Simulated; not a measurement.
Species: neutral seaborgium. Configuration: [Rn] 5f14 6d(up 3.5, down 0.5) 7s2 (fractional occupations, a model configuration). Calculated with a radial shooting solver on a logarithmic mesh with Libxc functionals: scalar-relativistic Kohn-Sham, SCAN, spin-polarised, spherical densities, finite nucleus; meta-GGA in the generalised Kohn-Sham scheme; Fermi nuclear charge, rms radius 5.97 fm (estimated from 0.836 A^(1/3) + 0.57 fm).

Unscreened Slater integrals over Kohn-Sham orbitals (hartree). They are taken over the spin-up orbitals.

integral,value
"F0(6d,6d)",0.39462
"F2(6d,6d)",0.20232
"F4(6d,6d)",0.13223
"F0(6d,7s)",0.33694
"G2(6d,7s)",0.13183
"F0(6d,5f)",0.50837
"F2(6d,5f)",0.13754
"F4(6d,5f)",0.066710
"G1(6d,5f)",0.055304
"G3(6d,5f)",0.045173
"G5(6d,5f)",0.035122
"F0(7s,7s)",0.30583
"F0(7s,5f)",0.39223
"G3(7s,5f)",0.016647
"F0(5f,5f)",1.0493
"F2(5f,5f)",0.52709
"F4(5f,5f)",0.34773
"F6(5f,5f)",0.25688

Derived for the open shells (J is the average intra-shell exchange parameter used in DFT+U). 6d: Racah B = F2/49 - 5 F4/441 = 0.002630 hartree, C = 35 F4/441 = 0.01049 hartree, C/B = 3.99, F4/F2 = 0.654, J = (F2 + F4)/14 = 0.02390 hartree.

Timing: the run behind this took 0.78 s of wall time on one thread (processor not recorded).
